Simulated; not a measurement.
Kinetic energies: the exact non-interacting value of the Kohn-Sham orbitals and orbital-free approximations, as 100 (|E| - |E exact|)/|E exact|, negative where the magnitude is too small. Species: Cu+ [Ar] 3d10; Br2+ [Ar] 3d10 4s2 4p3; Cn [Rn] 5f14 6d10 7s2; P3+ [Ne] 3s2; Ar8+ [Ne]. Calculated with a radial shooting solver on a logarithmic mesh with Libxc functionals: non-relativistic Kohn-Sham, PBE, spin-polarised, spherical densities, point nucleus. Every spin shell is full or empty, so the densities are truly spherical. Functionals are evaluated on that one density, not self-consistently.

| functional | Cu+ | Br2+ | Cn | P3+ | Ar8+ |
|---|---|---|---|---|---|
| exact (hartree) | 1638.82 | 2571.12 | 40936.4 | 338.490 | 505.766 |
| Thomas-Fermi | -6.45 | -5.95 | -4.13 | -7.43 | -6.99 |
| von Weizsacker | -50.06 | -53.15 | -68.40 | -37.46 | -38.67 |
| TF + vW | +43.49 | +40.90 | +27.46 | +55.11 | +54.34 |
| TF + vW/5 | +3.54 | +3.42 | +2.19 | +5.08 | +5.27 |
| LC94 | -0.14 | +0.02 | +0.04 | +0.19 | +0.46 |
| APBEK | -0.05 | +0.10 | +0.05 | +0.32 | +0.56 |
| revAPBEK | +0.19 | +0.32 | +0.17 | +0.70 | +0.93 |
| Perdew 92 | -0.89 | -0.73 | -0.61 | -0.47 | -0.16 |
| Thakkar | -0.57 | -0.49 | -0.86 | +0.01 | +0.23 |
| Pearson | -1.35 | -1.10 | -0.74 | -1.64 | -1.30 |
| LKT | +23.65 | +22.06 | +14.03 | +31.81 | +31.56 |
| PG1 | +18.74 | +17.44 | +10.90 | +25.85 | +25.80 |
| DePristo-Kress | -0.22 | -0.09 | -0.20 | +0.07 | +0.47 |
| Ernzerhof | -0.51 | -0.39 | -0.45 | +0.19 | +0.63 |

Timing: 5 timed runs behind this took 0.14 to 0.5 s of wall time each (median 0.23 s), on one thread (processor not recorded).
